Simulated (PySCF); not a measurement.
C4H5Si, charge +1, singlet, at a GFN2-xTB geometry (a state made from the parent by changing its charge), with bond 6-1 at 3.0 times its length; PBE/STO-3G (PySCF).

The PySCF input:
```python
from pyscf import gto, scf, dft

mol = gto.M(
    atom='''
C    -0.587223   -1.342331   -0.016655
C     0.724839   -1.115559   -0.214029
Si    1.004106    0.745844   -0.102624
C    -0.829713    1.037659    0.224748
C    -1.438904   -0.162664    0.223734
H    -1.919494   -4.292135   -0.046351
H     1.442158   -1.897727   -0.398608
H     2.163140    1.606766   -0.221082
H    -1.348344    1.967412    0.389020
H    -2.497121   -0.295300    0.387175
''',
    basis='sto-3g',
    charge=1,
    spin=0,
    verbose=4,
)

mf = dft.RKS(mol)
mf.xc = 'pbe'
mf.kernel()
mo_i, mo_e, stable_i, stable_e = mf.stability(internal=True, external=True, return_status=True, nroots=6, tol=1e-6)
print('internally stable:', stable_i, ' externally stable:', stable_e)
if not stable_e:
    umf = mf.to_uhf() if not hasattr(mf, 'xc') else mf.to_uks()
    umf.scf_summary = {}
    umf.kernel(umf.make_rdm1(mo_e, umf.mo_occ))
mf.analyze()
```

**Question.** Write the output that PySCF gives for this input, abridged.

**Answer.** 
```
PySCF version 2.14.0

[INPUT] verbose = 4
[INPUT] num. atoms = 10
[INPUT] num. electrons = 42
[INPUT] charge = 1
[INPUT] spin (= nelec alpha-beta = 2S) = 0
[INPUT] symmetry False subgroup None
[INPUT] Mole.unit = angstrom
[INPUT] Symbol           X                Y                Z      unit          X                Y                Z       unit  Magmom
[...]
nuclear repulsion = 186.223832075027
number of shells = 22
number of NR pGTOs = 102
number of NR cGTOs = 34
basis = sto-3g
ecp = {}

******** <class 'pyscf.dft.rks.RKS'> ********
method = RKS
initial guess = minao
damping factor = 0
level_shift factor = 0
DIIS = <class 'pyscf.scf.diis.CDIIS'>
diis_start_cycle = 1
diis_space = 8
diis_damp = 0
SCF conv_tol = 1e-09
SCF conv_tol_grad = None
SCF max_cycles = 50
direct_scf = True
direct_scf_tol = 1e-13
XC library pyscf.dft.libxc version 7.1.2
    S. Lehtola, C. Steigemann, M. J. T. Oliveira, and M. A. L. Marques,  SoftwareX 7, 1–5 (2018)
XC functionals = pbe
    J. P. Perdew, K. Burke, and M. Ernzerhof,  Phys. Rev. Lett. 77, 3865 (1996)
    J. P. Perdew, K. Burke, and M. Ernzerhof,  Phys. Rev. Lett. 78, 1396 (1997)
    J. P. Perdew, K. Burke, and M. Ernzerhof,  Phys. Rev. Lett. 77, 3865 (1996)
    J. P. Perdew, K. Burke, and M. Ernzerhof,  Phys. Rev. Lett. 78, 1396 (1997)
radial grids:
    Treutler-Ahlrichs [JCP 102, 346 (1995); DOI:10.1063/1.469408] (M4) radial grids

becke partition: Becke, JCP 88, 2547 (1988); DOI:10.1063/1.454033
pruning grids: <function nwchem_prune>
grids dens level: 3
symmetrized grids: False
atomic radii adjust function: <function treutler_atomic_radii_adjust>
small_rho_cutoff = 0
Set gradient conv threshold to 3.16228e-05
Initial guess from minao.
tot grids = 124696
init E= -439.388888184613
cycle= 1 E= -438.470404064896  delta_E= 0.918  |g|= 0.574  |ddm|= 4.45
cycle= 2 E= -436.514040279174  delta_E= 1.96  |g|= 1.69  |ddm|= 4.41
cycle= 3 E= -438.175407153865  delta_E= -1.66  |g|= 0.468  |ddm|= 3.08
cycle= 4 E= -438.302741288677  delta_E= -0.127  |g|= 0.736  |ddm|= 3.27
cycle= 5 E= -438.193944987185  delta_E= 0.109  |g|= 0.689  |ddm|=  3.3

cycle= 6 E= -438.448538639238  delta_E= -0.255  |g|= 0.379  |ddm|= 3.33
cycle= 7 E= -438.113072177371  delta_E= 0.335  |g|= 0.796  |ddm|= 3.35
cycle= 8 E= -438.08858774053  delta_E= 0.0245  |g|= 0.823  |ddm|= 0.0789
cycle= 9 E= -438.140681806938  delta_E= -0.0521  |g|= 0.753  |ddm|= 0.176
cycle= 10 E= -438.160467225896  delta_E= -0.0198  |g|= 0.725  |ddm|= 0.0666
cycle= 11 E= -438.127495020201  delta_E= 0.033  |g|= 0.769  |ddm|= 0.17
cycle= 12 E= -438.079697233526  delta_E= 0.0478  |g|= 0.617  |ddm|=    3
cycle= 13 E= -438.181957799767  delta_E= -0.102  |g|= 0.704  |ddm|= 2.99
cycle= 14 E= -438.196533419876  delta_E= -0.0146  |g|= 0.684  |ddm|= 0.0474
cycle= 15 E= -438.270150030129  delta_E= -0.0736  |g|= 0.753  |ddm|= 3.29
cycle= 16 E= -438.387992965533  delta_E= -0.118  |g|= 0.529  |ddm|= 0.389
cycle= 17 E= -438.177900519056  delta_E= 0.21  |g|= 0.705  |ddm|=  3.3
cycle= 18 E= -438.142140107878  delta_E= 0.0358  |g|= 0.542  |ddm|= 2.98
cycle= 19 E= -438.146346531822  delta_E= -0.00421  |g|= 0.529  |ddm|= 0.165
cycle= 20 E= -438.112489999548  delta_E= 0.0339  |g|= 0.792  |ddm|= 2.99
cycle= 21 E= -438.16862735709  delta_E= -0.0561  |g|= 0.726  |ddm|= 0.158
cycle= 22 E= -438.173305925227  delta_E= -0.00468  |g|= 0.717  |ddm|= 0.0388
cycle= 23 E= -438.18931704383  delta_E= -0.016  |g|= 0.694  |ddm|= 0.0482
cycle= 24 E= -438.458616397392  delta_E= -0.269  |g|= 0.347  |ddm|= 3.33
cycle= 25 E= -438.167134785637  delta_E= 0.291  |g|= 0.726  |ddm|= 3.33
cycle= 26 E= -438.200021212387  delta_E= -0.0329  |g|= 0.681  |ddm|= 0.0926
cycle= 27 E= -438.182740084013  delta_E= 0.0173  |g|= 0.706  |ddm|= 0.123
cycle= 28 E= -438.061553879769  delta_E= 0.121  |g|= 0.658  |ddm|= 3.01
cycle= 29 E= -438.500778866305  delta_E= -0.439  |g|= 0.408  |ddm|= 3.13
cycle= 30 E= -438.522113656301  delta_E= -0.0213  |g|= 0.411  |ddm|= 0.122
[...]
SCF not converged.
<class 'pyscf.dft.rks.RKS'> wavefunction has an internal instability
<class 'pyscf.dft.rks.RKS'> wavefunction has an real -> complex instability
<class 'pyscf.dft.rks.RKS'> wavefunction has an RHF/RKS -> UHF/UKS instability
internally stable: False  externally stable: False
[...]

cycle= 14 E= -438.517181352887  delta_E= -0.000541  |g|= 0.153  |ddm|= 0.00792

cycle= 15 E= -438.517485529433  delta_E= -0.000304  |g|= 0.152  |ddm|= 0.00495
cycle= 16 E= -438.801032835973  delta_E= -0.284  |g|= 0.022  |ddm|= 1.49

cycle= 17 E= -438.516390165012  delta_E= 0.285  |g|= 0.154  |ddm|= 1.49

cycle= 18 E= -438.516685010334  delta_E= -0.000295  |g|= 0.153  |ddm|= 0.0049

cycle= 19 E= -438.801615368261  delta_E= -0.285  |g|= 0.0132  |ddm|= 1.49
cycle= 20 E= -438.801426148014  delta_E= 0.000189  |g|= 0.0165  |ddm|= 0.0548

cycle= 21 E= -438.515038893185  delta_E= 0.286  |g|= 0.159  |ddm|= 1.49

cycle= 22 E= -438.515092871568  delta_E= -5.4e-05  |g|= 0.159  |ddm|= 0.000908

cycle= 23 E= -438.516676434847  delta_E= -0.00158  |g|= 0.154  |ddm|= 0.0145

cycle= 24 E= -438.516278264994  delta_E= 0.000398  |g|= 0.156  |ddm|= 0.00611

cycle= 25 E= -438.801642854351  delta_E= -0.285  |g|= 0.0104  |ddm|= 1.49

cycle= 26 E= -438.516578846256  delta_E= 0.285  |g|= 0.155  |ddm|= 1.49

cycle= 27 E= -438.516687100736  delta_E= -0.000108  |g|= 0.155  |ddm|= 0.00249
cycle= 28 E= -438.801599796436  delta_E= -0.285  |g|= 0.0111  |ddm|= 1.49
cycle= 29 E= -438.801468956053  delta_E= 0.000131  |g|= 0.0134  |ddm|= 0.02

cycle= 30 E= -438.515625739538  delta_E= 0.286  |g|= 0.158  |ddm|= 1.49

cycle= 31 E= -438.514397504669  delta_E= 0.00123  |g|= 0.162  |ddm|= 0.00935

cycle= 32 E= -438.515000288829  delta_E= -0.000603  |g|= 0.16  |ddm|= 0.00617

cycle= 33 E= -438.515279513022  delta_E= -0.000279  |g|= 0.159  |ddm|= 0.00675

cycle= 34 E= -438.514434725646  delta_E= 0.000845  |g|= 0.162  |ddm|= 0.0108

cycle= 35 E= -438.514294028221  delta_E= 0.000141  |g|= 0.162  |ddm|= 0.00496

cycle= 36 E= -438.801707803864  delta_E= -0.287  |g|= 0.00727  |ddm|= 1.49

cycle= 37 E= -438.515141763819  delta_E= 0.287  |g|= 0.159  |ddm|= 1.49

cycle= 38 E= -438.516433875366  delta_E= -0.00129  |g|= 0.155  |ddm|= 0.0114

cycle= 39 E= -438.801655878051  delta_E= -0.285  |g|= 0.0101  |ddm|= 1.49

cycle= 40 E= -438.801630552906  delta_E= 2.53e-05  |g|= 0.0108  |ddm|= 0.00356

cycle= 41 E= -438.801674178617  delta_E= -4.36e-05  |g|= 0.0102  |ddm|= 0.0112

cycle= 42 E= -438.515307757417  delta_E= 0.286  |g|= 0.158  |ddm|= 1.49

cycle= 43 E= -438.514926725129  delta_E= 0.000381  |g|= 0.159  |ddm|= 0.00592

cycle= 44 E= -438.514517570552  delta_E= 0.000409  |g|= 0.161  |ddm|= 0.00321

cycle= 45 E= -438.513862640393  delta_E= 0.000655  |g|= 0.163  |ddm|= 0.0109

cycle= 46 E= -438.51388201672  delta_E= -1.94e-05  |g|= 0.163  |ddm|= 0.00107

cycle= 47 E= -438.513772681441  delta_E= 0.000109  |g|= 0.163  |ddm|= 0.00218

cycle= 48 E= -438.801668211342  delta_E= -0.288  |g|= 0.00957  |ddm|= 1.49

cycle= 49 E= -438.516641456048  delta_E= 0.285  |g|= 0.155  |ddm|= 1.49

cycle= 50 E= -438.801678209677  delta_E= -0.285  |g|= 0.00991  |ddm|= 1.49
SCF not converged.
SCF energy = -438.801678209677 after 50 cycles  <S^2> = 1.0426436  2S+1 = 2.2738897
**** SCF Summaries ****
Total Energy =                        -438.205999853100195
Nuclear Repulsion Energy =             186.223832075027246
One-electron Energy =                 -972.373231181333495
Two-electron Energy =                  347.943399253205996
Two-electron Coulomb Energy =          391.698989031447354
DFT Exchange-Correlation Energy =      -43.755589778241344
**** MO energy ****
[...]
 ** Mulliken pop on meta-lowdin orthogonal AOs  **
 ** Mulliken pop  **
[...]
 ** Mulliken atomic charges  **
charge of    0C =      0.66113
charge of    1C =     -0.23268
charge of    2Si =     -0.35366
charge of    3C =     -0.18620
charge of    4C =     -0.24553
charge of    5H =      0.99978
charge of    6H =      0.11833
charge of    7H =      0.02302
charge of    8H =      0.10132
charge of    9H =      0.11449

WARN: System has nonzero charge 1; the dipole moment is origin-dependent.
Location of origin: [0. 0. 0.]

Dipole moment(X, Y, Z, Debye): -12.69920, -27.16365, -0.20087
```

Convergence was not reached.
